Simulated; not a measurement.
**Nudged elastic band run: FGeH7O2Si**

The input (input.yaml):

```yaml
crystal:
  periodic: [false, false, false]
  atoms:
    - { symbol: Ge, position_ang: [-0.534365, 0.507975, -0.077803] }
    - { symbol: O, position_ang: [-0.853482, 0.704146, 1.622684] }
    - { symbol: H, position_ang: [-0.20307, 0.313003, 2.205269] }
    - { symbol: F, position_ang: [1.007455, 1.173251, -0.431247] }
    - { symbol: H, position_ang: [-1.612572, 1.223501, -0.861973] }
    - { symbol: O, position_ang: [-0.305196, -1.180221, -0.493528] }
    - { symbol: H, position_ang: [-1.074221, -1.739582, -0.400543] }
    - { symbol: Si, position_ang: [1.659372, -2.767113, 1.43324] }
    - { symbol: H, position_ang: [0.534576, -3.637802, 1.022034] }
    - { symbol: H, position_ang: [2.46067, -2.343531, 0.267953] }
    - { symbol: H, position_ang: [2.518162, -3.522228, 2.377484] }
    - { symbol: H, position_ang: [1.12727, -1.583301, 2.15383] }
basis:
  gaussian: { orbitals: def2-SVP }
hamiltonian:
  xc: { name: BHLYP }
neb:
  order_check: false
  images: 4
  f_tol: 0.05
  max_iterations: 60
  climbing: false
  final_atoms:
    - { symbol: Ge, position_ang: [0.46777078, -0.32688979, -0.13143207] }
    - { symbol: O, position_ang: [-0.4366614, -0.60898838, 2.4674565] }
    - { symbol: H, position_ang: [-1.20732305, -0.79483081, 1.92070152] }
    - { symbol: F, position_ang: [0.68084088, -0.29747113, -1.86540098] }
    - { symbol: H, position_ang: [0.68404723, 1.12485517, 0.28854264] }
    - { symbol: O, position_ang: [-1.25966287, -0.76489957, -0.01581473] }
    - { symbol: H, position_ang: [-1.75078947, -0.57112911, -0.81219104] }
    - { symbol: Si, position_ang: [1.79369237, -2.06232729, 0.80573735] }
    - { symbol: H, position_ang: [0.89598194, -3.1828066, 1.16716931] }
    - { symbol: H, position_ang: [2.79648274, -2.53899631, -0.17419366] }
    - { symbol: H, position_ang: [2.48542987, -1.55776392, 2.01141541] }
    - { symbol: H, position_ang: [-0.42521001, -1.27065426, 3.15540974] }
  initial_path:
    images:
      - { positions_ang: [[-0.534365, 0.507975, -0.077803], [-0.853482, 0.704146, 1.622684], [-0.20307, 0.313003, 2.205269], [1.007455, 1.173251, -0.431247], [-1.612572, 1.223501, -0.861973], [-0.305196, -1.180221, -0.493528], [-1.074221, -1.739582, -0.400543], [1.659372, -2.767113, 1.43324], [0.534576, -3.637802, 1.022034], [2.46067, -2.343531, 0.267953], [2.518162, -3.522228, 2.377484], [1.12727, -1.583301, 2.15383]] }
      - { positions_ang: [[-0.32759922, 0.30688012, -0.03971484], [-0.53333109, 0.40518243, 1.82823545], [-0.50580232, 0.04486862, 2.30370294], [1.23459736, 0.72868014, -0.46439431], [-1.27707506, 1.23844269, -0.7103756], [-0.50324189, -1.28720943, -0.54357476], [-1.14637464, -1.82108055, -0.18629394], [1.55088735, -2.47755041, 1.18695035], [0.56301083, -3.48866753, 0.87487597], [2.5198056, -2.26117256, 0.16943521], [2.20598764, -2.86314842, 2.31649894], [0.94373445, -1.3771271, 2.08205459]] }
      - { positions_ang: [[-0.12083344, 0.10578524, -0.00162668], [-0.21318018, 0.10621886, 2.0337869], [-0.80853465, -0.22326575, 2.40213687], [1.46173972, 0.28410928, -0.49754162], [-0.94157811, 1.25338437, -0.5587782], [-0.70128779, -1.39419786, -0.59362152], [-1.21852828, -1.90257909, 0.02795513], [1.4424027, -2.18798782, 0.94066071], [0.59144566, -3.33953305, 0.72771794], [2.5789412, -2.17881413, 0.07091742], [1.89381327, -2.20406884, 2.25551387], [0.7601989, -1.17095321, 2.01027917]] }
      - { positions_ang: [[0.07959372, -0.06118772, -0.01235249], [-0.12981606, -0.15640802, 2.2027414], [-1.00938526, -0.44483251, 2.34522338], [1.39641689, -0.01003515, -0.78437241], [-0.48225426, 1.2336552, -0.32867508], [-0.89218116, -1.31113357, -0.49807886], [-1.35384197, -1.66888851, -0.05437448], [1.46926677, -2.04703068, 0.81516018], [0.66372685, -3.24853397, 0.756745], [2.64610374, -2.21790719, -0.01751191], [1.88726684, -1.81117602, 2.18230016], [0.4497029, -1.10842386, 2.21059512]] }
      - { positions_ang: [[0.27368225, -0.19403876, -0.07189228], [-0.28323873, -0.3826982, 2.33509895], [-1.10835415, -0.61983166, 2.13296245], [1.03862888, -0.15375314, -1.3248867], [0.10089648, 1.17925519, -0.02006622], [-1.07592201, -1.03801657, -0.2569468], [-1.55231572, -1.12000881, -0.43328276], [1.63147957, -2.05467898, 0.81044877], [0.7798544, -3.21567028, 0.96195716], [2.72129324, -2.37845175, -0.09585278], [2.18634835, -1.68446997, 2.09685778], [0.01224644, -1.18953906, 2.68300243]] }
      - { positions_ang: [[0.46777078, -0.32688979, -0.13143207], [-0.4366614, -0.60898838, 2.4674565], [-1.20732305, -0.79483081, 1.92070152], [0.68084088, -0.29747113, -1.86540098], [0.68404723, 1.12485517, 0.28854264], [-1.25966287, -0.76489957, -0.01581473], [-1.75078947, -0.57112911, -0.81219104], [1.79369237, -2.06232729, 0.80573735], [0.89598194, -3.1828066, 1.16716931], [2.79648274, -2.53899631, -0.17419366], [2.48542987, -1.55776392, 2.01141541], [-0.42521001, -1.27065426, 3.15540974]] }
```

Launched with:

```bash
$ dft run input.yaml --threads 4 --pin off --max-ram 5120MiB --backend cpu --events-out ev --progress --plain --runs-dir out
```

Output, in part (warnings, iteration lines, the closing report on the highest movable image, with atoms numbered from 0):

```
NEB end point (image 0): max|allowed force component| = 2.374e-2 eV/Å (the criterion of neb.relax_end_points is 1.000e-2)
NEB end point (image 5): max|allowed force component| = 1.508e-2 eV/Å (the criterion of neb.relax_end_points is 1.000e-2)
NEB iter   1: max|band force component| = 1.408e2 eV/Å  barrier→ = 23.2299 eV  barrier← = 23.0744 eV  Δτ_max = 0.2000 Å  (164 SCF iters)
NEB iter   2: max|band force component| = 4.123e1 eV/Å  barrier→ = 7.2917 eV  barrier← = 7.1362 eV  Δτ_max = 0.1987 Å  (142 SCF iters)
NEB iter   3: max|band force component| = 2.433e1 eV/Å  barrier→ = 3.3689 eV  barrier← = 3.2134 eV  Δτ_max = 0.2000 Å  (133 SCF iters)
NEB iter   4: max|band force component| = 1.010e1 eV/Å  barrier→ = 1.9117 eV  barrier← = 1.7562 eV  Δτ_max = 0.2000 Å  (127 SCF iters)
NEB iter   5: max|band force component| = 4.818e0 eV/Å  barrier→ = 1.5307 eV  barrier← = 1.3752 eV  Δτ_max = 0.2000 Å  (121 SCF iters)
NEB iter   6: max|band force component| = 5.186e0 eV/Å  barrier→ = 2.0564 eV  barrier← = 1.9009 eV  Δτ_max = 0.1019 Å  (128 SCF iters)
NEB iter   7: max|band force component| = 1.907e0 eV/Å  barrier→ = 1.4034 eV  barrier← = 1.2479 eV  Δτ_max = 0.2000 Å  (121 SCF iters)
NEB iter   8: max|band force component| = 2.074e0 eV/Å  barrier→ = 1.2307 eV  barrier← = 1.0752 eV  Δτ_max = 0.1002 Å  (123 SCF iters)
NEB iter   9: max|band force component| = 1.933e0 eV/Å  barrier→ = 1.2992 eV  barrier← = 1.1437 eV  Δτ_max = 0.1013 Å  (121 SCF iters)
NEB iter  10: max|band force component| = 9.417e-1 eV/Å  barrier→ = 1.3210 eV  barrier← = 1.1656 eV  Δτ_max = 0.1026 Å  (124 SCF iters)
NEB iter  11: max|band force component| = 9.013e-1 eV/Å  barrier→ = 1.2940 eV  barrier← = 1.1385 eV  Δτ_max = 0.1007 Å  (122 SCF iters)
NEB iter  12: max|band force component| = 4.638e-1 eV/Å  barrier→ = 1.2411 eV  barrier← = 1.0856 eV  Δτ_max = 0.1007 Å  (121 SCF iters)
NEB iter  13: max|band force component| = 5.871e-1 eV/Å  barrier→ = 1.1928 eV  barrier← = 1.0373 eV  Δτ_max = 0.0502 Å  (121 SCF iters)
NEB iter  14: max|band force component| = 5.139e-1 eV/Å  barrier→ = 1.1631 eV  barrier← = 1.0076 eV  Δτ_max = 0.0502 Å  (122 SCF iters)
NEB iter  15: max|band force component| = 2.607e-1 eV/Å  barrier→ = 1.1142 eV  barrier← = 0.9587 eV  Δτ_max = 0.0501 Å  (122 SCF iters)
NEB iter  16: max|band force component| = 2.654e-1 eV/Å  barrier→ = 1.0748 eV  barrier← = 0.9193 eV  Δτ_max = 0.0251 Å  (122 SCF iters)
NEB iter  17: max|band force component| = 1.922e-1 eV/Å  barrier→ = 1.0540 eV  barrier← = 0.8985 eV  Δτ_max = 0.0251 Å  (126 SCF iters)
NEB iter  18: max|band force component| = 1.258e-1 eV/Å  barrier→ = 1.0343 eV  barrier← = 0.8788 eV  Δτ_max = 0.0505 Å  (126 SCF iters)
NEB iter  19: max|band force component| = 1.130e-1 eV/Å  barrier→ = 1.0029 eV  barrier← = 0.8474 eV  Δτ_max = 0.0502 Å  (123 SCF iters)
NEB iter  20: max|band force component| = 1.613e-1 eV/Å  barrier→ = 0.9592 eV  barrier← = 0.8037 eV  Δτ_max = 0.0250 Å  (123 SCF iters)
NEB iter  21: max|band force component| = 1.209e-1 eV/Å  barrier→ = 0.9429 eV  barrier← = 0.7874 eV  Δτ_max = 0.0250 Å  (125 SCF iters)
NEB iter  22: max|band force component| = 8.340e-2 eV/Å  barrier→ = 0.9178 eV  barrier← = 0.7623 eV  Δτ_max = 0.0501 Å  (125 SCF iters)
NEB iter  23: max|band force component| = 7.742e-2 eV/Å  barrier→ = 0.8771 eV  barrier← = 0.7216 eV  Δτ_max = 0.0501 Å  (123 SCF iters)
NEB iter  24: max|band force component| = 9.396e-2 eV/Å  barrier→ = 0.8364 eV  barrier← = 0.6809 eV  Δτ_max = 0.0250 Å  (124 SCF iters)
NEB iter  25: max|band force component| = 6.207e-2 eV/Å  barrier→ = 0.8230 eV  barrier← = 0.6675 eV  Δτ_max = 0.0501 Å  (125 SCF iters)
NEB iter  26: max|band force component| = 7.167e-2 eV/Å  barrier→ = 0.7952 eV  barrier← = 0.6398 eV  Δτ_max = 0.0250 Å  (122 SCF iters)
NEB iter  27: max|band force component| = 6.833e-2 eV/Å  barrier→ = 0.7784 eV  barrier← = 0.6229 eV  Δτ_max = 0.0250 Å  (124 SCF iters)
NEB iter  28: max|band force component| = 5.229e-2 eV/Å  barrier→ = 0.7645 eV  barrier← = 0.6091 eV  Δτ_max = 0.0250 Å  (124 SCF iters)
NEB iter  29: max|band force component| = 3.999e-2 eV/Å  barrier→ = 0.7471 eV  barrier← = 0.5916 eV  Δτ_max = 0.0000 Å  (234 SCF iters)
Total energy: -71303.26435898 eV, -2620.3466341040 hartree
Atom 0 at     0.046076    -0.397551    -0.192326 Å, force     0.148800    -0.133762    -0.075120 eV/Å
Atom 1 at    -0.009015     0.256054     2.540958 Å, force     0.085975    -0.056820     0.169852 eV/Å
Atom 2 at    -0.647478    -0.279099     3.010016 Å, force    -0.025254     0.003704     0.088252 eV/Å
Atom 3 at     1.100051    -0.206534    -1.576095 Å, force    -0.039882    -0.024286    -0.233398 eV/Å
Atom 4 at    -0.464308     1.004333     0.079023 Å, force     0.158849    -0.115963     0.118235 eV/Å
Atom 5 at    -1.398158    -1.276223    -0.709451 Å, force     0.033224     0.006474    -0.023131 eV/Å
Atom 6 at    -1.211647    -2.166903    -0.999262 Å, force    -0.094201    -0.008606    -0.017533 eV/Å
Atom 7 at     1.412658    -2.086966     0.863109 Å, force    -0.043793     0.035800    -0.130820 eV/Å
Atom 8 at     1.026331    -3.275244     0.071274 Å, force     0.074336    -0.132521    -0.056503 eV/Å
Atom 9 at     2.863624    -1.836724     0.705450 Å, force    -0.036711     0.072820    -0.006321 eV/Å
Atom 10 at     1.172221    -2.431346     2.292471 Å, force    -0.107790     0.184997    -0.068142 eV/Å
Atom 11 at     0.834243    -0.155698     2.732233 Å, force    -0.153553     0.168162     0.234628 eV/Å
Dipole moment:     0.053495    -0.397371     0.793787 e Å
```

It converged. A structure lower than the first end lies on the path between it and the top, so the climb from that side starts below the end, which may itself be a saddle point or a shallow side well. No image climbed, so the highest image needn't sit at the top of the path. A band with more images between the same ends climbed to 2.76 eV, so this one has probably stepped over the top. The orbitals stay closed-shell, which can raise the energy where a bond breaks towards radicals; this wasn't checked here.

Final band (atoms are numbered from 1 in the order of the input):

```csv
image,path coordinate (Å),energy (kcal/mol),Ge1–O2 (Å),Si8–H12 (Å),Ge1–Si8 (Å)
0,0.00,0.0,1.74,1.48,4.22
1,2.40,-0.9,1.75,1.48,4.27
2,4.79,13.4,1.77,1.49,3.38
3,7.19,17.2,2.81,2.75,2.42
4,9.58,5.5,2.61,3.24,2.38
5,11.97,3.6,2.77,3.33,2.38
```

Run time: 110 s on 4 threads of AMD EPYC 9R45 96-Core Processor (Zen 5) (shared host), peak memory 0.38 GiB.
